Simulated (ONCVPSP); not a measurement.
## Building the ONCV potential for berkelium (PBEsol, scalar-relativistic).

| Quantity | Value |
| --- | --- |
| Element | Bk (Z = 97) |
| Generator | ONCVPSP 4.0.1 |
| Type | optimised norm-conserving Vanderbilt (ONCV) |
| Functional | PBEsol |
| Relativity | scalar-relativistic |
| Frozen core | [Xe] 4f14 5d10 |
| Valence charge | 19 |
| Reference configuration | 5f9 6s2 6p6 7s2 |
| Partial waves | 6s+7s: rc 2.45 bohr, ncon 4, nbas 7, qcut 5.2 1/bohr, 2 projectors; 6p: rc 2.15 bohr, ncon 4, nbas 8, qcut 8 1/bohr, 2 projectors, debl 0.3 Ha; d scattering state at 0.45 Ha: rc 2.15 bohr, ncon 3, nbas 8, qcut 5 1/bohr, 1 projector; 5f: rc 1.70 bohr, ncon 4, nbas 8, qcut 11.4 1/bohr, 2 projectors, debl 3.6 Ha |
| Local potential | polynomial inside 1.55 bohr (lpopt 5, dvloc0 2 Ha) |
| Core correction | Teter function, fcfact 2.75, rcfact 1.35 |

In the p channel the program set the typed energies aside and used -0.874, 0.250 Ha. In the d channel the program set the typed energies aside and used 0.050 Ha.

* Cutoffs needed: 46 Ha and 52 Ha (the cutoffs (Ha) at which the residual kinetic energy of the hardest occupied pseudo-wave falls to 1 and 0.1 mHa per electron)
* Ghost test: no bound ghost flagged; GHOST(+) flagged for s at 67.7 eV, p at 208.7 eV
* Configuration tests: 2 of 4 tests not solved or not reliable
* rms error of d²Exc/dni dnj: 5.01 mHa without and 2.18 mHa with the model core

The ONCVPSP run behind this took 6.3 s of wall time on one thread (processor not recorded).
